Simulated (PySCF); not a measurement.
The aim was a calculation of H3NSe2, singlet, geometry from GFN2-xTB with CASSCF(4,3)/6-31G (PySCF).

The PySCF input:
```python
from pyscf import gto, scf, mcscf
import numpy

mol = gto.M(
    atom='''
Se    0.44777387    0.67555759    0.61423992
N     2.11799231    0.32882371   -0.05355650
H     2.22080366    0.57567365   -1.03172447
H     2.42204319   -0.62756101    0.09250373
Se   -0.99193772   -0.68766937   -0.58469030
H    -0.96722179   -1.83807801    0.30942890
''',
    basis='6-31g',
    verbose=3,
)

mf = scf.RHF(mol)
mf.kernel()
mc = mcscf.CASSCF(mf, 4, 3)
mc.fix_spin_(ss=0.0)
mc.kernel()
occ = numpy.linalg.eigvalsh(mc.fcisolver.make_rdm1(mc.ci, mc.ncas, mc.nelecas))[::-1]
ss = mc.fcisolver.spin_square(mc.ci, mc.ncas, mc.nelecas)[0]
print('natural occupations', occ.round(4), ' <S^2>', round(ss, 4))
```

What the program printed (banner, timings and long lists left out):

```
converged SCF energy = -4855.09583923587
Traceback (most recent call last):
  File "input.py", line 21, in <module>
  File "site-packages/pyscf/mcscf/mc1step.py", line 870, in kernel
  File "site-packages/pyscf/mcscf/casci.py", line 875, in check_sanity
  File "site-packages/pyscf/mcscf/casci.py", line 825, in ncore
AssertionError
```

Task: Why isn't this the intended calculation, and what should change?

Result: The numbers of orbitals and electrons are swapped; PySCF takes orbitals first. The run stops with an error: `AssertionError`. Mend: CASSCF(mf, 3, 4).
```diff
 mf.kernel()
-mc = mcscf.CASSCF(mf, 4, 3)
+mc = mcscf.CASSCF(mf, 3, 4)
 mc.fix_spin_(ss=0.0)
```
The mended run converges to -4855.11379 Eh.
